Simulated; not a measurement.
Reactions of CH7OPSi (`C[SiH](O)P`).

Calculated with an electronic-structure code (gas phase, PBE0-D4/def2-TZVP geometries, no zero-point term in ΔE). CCSD(T)/CBS is the MP2 limit (def2-TZVPP, def2-QZVPP) plus CCSD(T) − MP2 in def2-TZVPP, frozen cores. This one scheme is used for every species. DFT in def2-TZVPP. One conformer a species, not always the lowest.

| reaction | CCSD(T)/CBS(def2) (kcal/mol) |
| --- | --- |
| `C[SiH](O)P` + `N=C(O)O` → `OC(O)=NP` + `C[SiH2]O` | 9.1 |
| `C[SiH](O)P` + `N[SiH2]F` → `N[SiH](F)P` + `C[SiH2]O` | ? |
| `C[SiH](O)P` + `O[SiH3]` → `C[SiH](O)O[SiH3]` + PH₃ | ? |
| `C[SiH](O)P` + `C1N[SiH2]1` → `PN1C[SiH2]1` + `C[SiH2]O` | 6.9 |
| `C[SiH](O)P` + H₂ → `C[SiH2]O` + PH₃ | 1.1 |
| `C[SiH](O)P` + `N[SiH3]` → `[SiH3]NP` + `C[SiH2]O` | 9.7 |
| `C[SiH](O)P` + `C[Si](O)(O)O` → `C[SiH](O)O[Si](C)(O)O` + PH₃ | -26.9 |

(1) Fill in the missing values. (Estimate.)

Largest T1 diagnostic: 0.014, for `OC(O)=NP`.

Answers

(1) The calculation gave: `C[SiH](O)P` + `N[SiH2]F` → `N[SiH](F)P` + `C[SiH2]O`: +0.6 kcal/mol; `C[SiH](O)P` + `O[SiH3]` → `C[SiH](O)O[SiH3]` + PH₃: -27.5 kcal/mol.

Wall times of runs on species here: PBE0-D4/def2-TZVP vibrational analysis (13 runs), 0.15 s to 3.6 min each. They ran on 2 to 4 threads of various Arm Neoverse processors (where recorded). Some shared hosts; development build.
